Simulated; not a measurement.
Reactions of C2H5BFN (`BC(=N)CF`).

Computed with an electronic-structure code on PBE0-D4/def2-TZVP structures; ΔE is electronic, products minus reactants. CCSD(T)/CBS is the MP2 limit (def2-TZVPP, def2-QZVPP) plus CCSD(T) − MP2 in def2-TZVPP, frozen cores. This one scheme is used for every species. For Ga, Ge outer-core shells are correlated without core-valence functions, which leaves a few kJ/mol of doubt a bond. Scalar relativity is left out up to krypton. One conformer a species, not always the lowest. Close contacts that the SMILES don't draw, and that count in the energies: Cl···B 2.13 Å in `BC(C)Cl`.

**Question.** Order these by ΔE at CCSD(T)/CBS, lowest first. (An estimate is asked.)
A. `BC(=N)CF` + `O[CH2][GeH3]` → `BO[CH2][GeH3]` + `N=CCF`
B. `BC(=N)CF` + `C=CCN` → `BNCC=C` + `N=CCF`
C. `BC(=N)CF` + `OCO` → `BOCO` + `N=CCF`
D. `BC(=N)CF` + `[CH3][GaH2]` → `[BH2][GaH][CH3]` + `N=CCF`
E. `BC(=N)CF` + `CCCl` → `BC(C)Cl` + `N=CCF`

**Answer.** B (-171.6 kJ/mol), A (-159.2 kJ/mol), C (-147.3 kJ/mol), E (-21.2 kJ/mol), D (+3.5 kJ/mol).

Largest T1 diagnostic: 0.013, for `BOCO`.

Wall times of runs on species here (7 to 13 atoms): PBE0-D4/def2-TZVPP single point (12 runs), 1 to 6 s each; PBE0-D4/def2-TZVP vibrational analysis (10 runs), 51 s to 4.3 min each. They ran on 2 to 4 threads of various AMD EPYC, Arm Neoverse and Intel Xeon processors (where recorded). Some hosts were shared with other jobs. The program was a development build.
